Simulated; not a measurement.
The structure below was handed to an optimiser as a first guess. C3H9SeSi (intended: SMILES C[Si](C)(C)[Se]), torsions set: C1-Si2-C3-H9 = 90 deg, C1-Si2-C4-H12 = 180 deg.

```xyz
14

C     -0.4684     1.6867    -0.4990
Si     0.0982     0.0995     0.3930
C      1.6540    -0.6276    -0.4355
C     -1.3094    -1.1853     0.4499
Se     0.6467     0.6595     2.5614
H     -0.6406     1.4978    -1.5544
H     -1.3913     2.0663    -0.0708
H      0.2813     2.4681    -0.4154
H      2.5575    -0.2211     0.0101
H      1.6835    -1.7081    -0.3279
H      1.6746    -0.3927    -1.4961
H     -0.9862    -2.0883     0.9576
H     -1.6267    -1.4606    -0.5506
H     -2.1735    -0.7943     0.9779
```
Charge 0, spin multiplicity 2.

### Question
What does the optimisation end at, by PBE0/def2-TZVP, unrestricted?

### Answer
After 14 energy evaluations the energy has fallen by 7.97 kJ/mol and the intended bonds are there. The end point (Cs): minimum. The set torsions now read 58, 179°.

Final geometry:
```xyz
14

C     -0.4405     1.6745    -0.4413
Si     0.0814     0.0890     0.4046
C      1.6301    -0.6123    -0.3877
C     -1.3141    -1.1568     0.3576
Se     0.6811     0.5163     2.5756
H     -0.7137     1.4782    -1.4829
H     -1.3064     2.1194     0.0546
H      0.3683     2.4078    -0.4286
H      2.4546     0.1027    -0.3553
H      1.9506    -1.5318     0.1060
H      1.4222    -0.8443    -1.4371
H     -1.0193    -2.0911     0.8397
H     -1.5951    -1.3750    -0.6776
H     -2.1994    -0.7767     0.8727
```

At the end point <S²> = 0.75. Bonds are judged by distance (1.2 times the sum of covalent radii, 1.32 for bridging hydrogen, 1.5 where pieces are held stiffly; atoms across a flat four-ring of two O, N, S or halogen bridges, and doubly bridged s-block atoms, are not joined).
